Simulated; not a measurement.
Program: an electronic-structure code. Geometries: PBE0-D4/def2-TZVP. ΔE: electronic, gas phase. CBS: MP2 limit from def2 TZ/QZ plus the TZ coupled-cluster correction, frozen cores. Functionals use def2-TZVPP. One conformer a species, not always the lowest.

`O[SiH](Cl)C1=CC1` → `C=C=C(Cl)O[SiH3]`  (isomerisation)

| species | LDA (SPW92) energy (Eh) |
| --- | --- |
| `O[SiH](Cl)C1=CC1` | -938.09755 |
| `C=C=C(Cl)O[SiH3]` | -938.02959 |

**Question.** Work out ΔE.

**Answer.** ΔE = (-938.02959) − (-938.09755) = 0.06796 Eh = +42.6 kcal/mol. CCSD(T)/CBS gives +49.0 kcal/mol.

Largest T1 diagnostic among the species: 0.012.

From PBE to PBE0 (25 % exact exchange), in def2-TZVPP and without D4, ΔE moves by +4.6 kcal/mol. At CCSD(T), def2-SVP lies −7.9 kcal/mol from the extrapolated value and def2-TZVPP −2.0 kcal/mol. Leaving LDA and LC-ωPBE aside and taking each functional with its dispersion term where it has one, the values, not all of them listed here, spread over 13.9 kcal/mol, from BLYP-D4 to PBE-QIDH.

Wall-clock times of runs on species here (11 atoms): BLYP-D4/def2-TZVPP single point (2 runs), 2.2 to 2.8 s each; CCSD(T)/def2-TZVPP single point (2 runs), 3.6 to 5.7 min each. They ran on 4 threads of Arm Neoverse V1 or Arm Neoverse V2 (where recorded). Some hosts were shared, and the program was a development build.
